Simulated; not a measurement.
Question: Cm, configuration [Rn] 5f7 6d1 7s2. Method: Dirac Kohn-Sham, PBEsol, spin-unpolarised, spherical densities, point nucleus; open shells are shared between the two j in proportion to 2j + 1; computed with a radial shooting solver on a logarithmic mesh with Libxc functionals. Some entries of the table are withheld. Estimate them.

| orbital | occ. | eigenvalue (eV) | <r^2> (bohr^2) |
|---|---|---|---|
| 1s1/2 | 2 | -128602.3 | 0.0002310 |
| 2s1/2 | 2 | -24415.03 | 0.003381 |
| 2p1/2 | 2 | -23566.12 | (1) |
| 2p3/2 | 4 | -18823.95 | (2) |
| 3s1/2 | 2 | -6249.001 | 0.02192 |
| 3p1/2 | 2 | -5864.764 | 0.01961 |
| 3p3/2 | 4 | -4759.774 | 0.02569 |
| 3d3/2 | 4 | -4164.912 | (3) |
| 3d5/2 | 6 | -3946.519 | (4) |
| 4s1/2 | 2 | -1633.826 | 0.1007 |
| 4p1/2 | 2 | -1458.936 | 0.1000 |
| 4p3/2 | 4 | -1164.556 | 0.1266 |
| 4d3/2 | 4 | -890.3536 | 0.1245 |
| 4d5/2 | 6 | -837.0850 | 0.1328 |
| 4f5/2 | 6 | -475.9278 | 0.1232 |
| 4f7/2 | 8 | -461.5436 | 0.1272 |
| 5s1/2 | 2 | -372.3582 | 0.4208 |
| 5p1/2 | 2 | (5) | 0.4529 |
| 5p3/2 | 4 | (6) | 0.5736 |
| 5d3/2 | 4 | -126.9085 | 0.7079 |
| 5d5/2 | 6 | -115.9451 | 0.7584 |
| 6s1/2 | 2 | -55.7727 | 2.026 |
| 6p1/2 | 2 | -35.0721 | 2.537 |
| 6p3/2 | 4 | -23.1643 | 3.492 |
| 5f5/2 | 3 | -7.4255 | 1.823 |
| 5f7/2 | 4 | -6.0301 | 1.967 |
| 7s1/2 | 2 | -4.5664 | 16.45 |
| 6d3/2 | 0.4 | -2.4051 | (7) |
| 6d5/2 | 0.6 | -1.8295 | (8) |

Answer: 
(1) 2p1/2 <r^2> (bohr^2): 0.002309
(2) 2p3/2 <r^2> (bohr^2): 0.003470
(3) 3d3/2 <r^2> (bohr^2): 0.01916
(4) 3d5/2 <r^2> (bohr^2): 0.02077
(5) 5p1/2 eigenvalue (eV): -302.3146
(6) 5p3/2 eigenvalue (eV): -228.8214
(7) 6d3/2 <r^2> (bohr^2): 11.16
(8) 6d5/2 <r^2> (bohr^2): 13.39

Timing: the run behind this took 0.32 s (wall time) on one thread (processor not recorded).
